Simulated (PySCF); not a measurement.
## What settings do to a single point of Dy(Cp)(COT)

The sound run of Dy(Cp)(COT) (singlet in the valence; each metal's 4f electrons, 9 of them, lie in its core potential, out of spins and levels) uses PySCF 2.14.0, RKS r2SCAN, Dy lcecp-1-SVP with ECP55, C def2-SVP, H def2-SVP; non-relativistic Hamiltonian with scalar-relativistic core potentials where named; density fitting; no spin-orbit coupling, grid (50, 194), threshold 1e-8 Eh and 55 cycles, at the relaxed geometry:

```xyz
27

Dy    0.0008    0.0000    0.0277
C     1.2093    0.0000    2.4116
C     0.3734    1.1504    2.4108
C    -0.9789    0.7110    2.4097
C    -0.9789   -0.7110    2.4097
C     0.3734   -1.1504    2.4108
H     2.3012    0.0000    2.4353
H     0.7108    2.1889    2.4342
H    -1.8623    1.3529    2.4319
H    -1.8623   -1.3529    2.4319
H     0.7108   -2.1889    2.4342
C     1.8570    0.0000   -1.7393
C     1.3132   -1.3131   -1.7391
C     0.0002   -1.8568   -1.7384
C    -1.3129   -1.3131   -1.7376
C    -1.8567    0.0000   -1.7376
C    -1.3129    1.3131   -1.7376
C     0.0002    1.8568   -1.7384
C     1.3132    1.3131   -1.7391
H     2.9485    0.0000   -1.6566
H     2.0850   -2.0848   -1.6560
H     0.0002   -2.9483   -1.6549
H    -2.0847   -2.0848   -1.6536
H    -2.9481    0.0000   -1.6533
H    -2.0847    2.0848   -1.6536
H     0.0002    2.9483   -1.6549
H     2.0850    2.0848   -1.6560
```

There Dy1 has a Mulliken charge of 0.64 e and the dipole about the centre of mass is 1.23 D. Each run below changes one thing and starts from free metal ions and neutral atoms unless it says otherwise; with 55 cycles, smearing, a level shift and second-order steps follow where DIIS fails, and their cycles count. Energy shifts count from the sound run. On f atoms grids over 110 angular points are at least (60, 302).

```tsv
change	outcome	cycles	energy shift (eV)	largest force component (eV/Å)	charge on Dy1 (e)	dipole about the centre of mass (D)
start from the bare core Hamiltonian, limit 90 cycles	converged	19	0.0000	0.01	0.63	1.23
```

Question: One further run converged with energy shift (eV) 4.17, largest force component (eV/Å) 3.04, charge on Dy1 (e) 0.30, dipole about the centre of mass (D) 0.86. Which change was it?
A. threshold 0.001
B. charge changed by -3, spin kept, limit 57 cycles
C. all coordinates × 0.94

Answer: C.

Question: And the other changes listed?

Answer: 
```json
{"change": "threshold 0.001", "outcome": "converged", "cycles": "6", "energy shift (eV)": "0.0000", "largest force component (eV/Å)": "0.01", "charge on Dy1 (e)": "0.63", "dipole about the centre of mass (D)": "1.22"}
{"change": "charge changed by -3, spin kept, limit 57 cycles", "outcome": "refused", "cycles": "–", "energy shift (eV)": "–", "largest force component (eV/Å)": "–", "charge on Dy1 (e)": "–", "dipole about the centre of mass (D)": "–"}
```

Forces carry noise of the integration grid, about 0.01 to 0.03 eV/Å.

No frequency check is given that shows the relaxed geometry to be a minimum. An lcecp potential fixes the number of 4f electrons, so in runs with it no electron can move into or out of that shell.

Run times: 5 of the runs behind this (PySCF; inputs of 27 atoms) took 24 s to 3.8 min of wall time each (median 37 s), on 8 threads of Arm Neoverse V1. The hosts were shared with other jobs, which can slow a run.
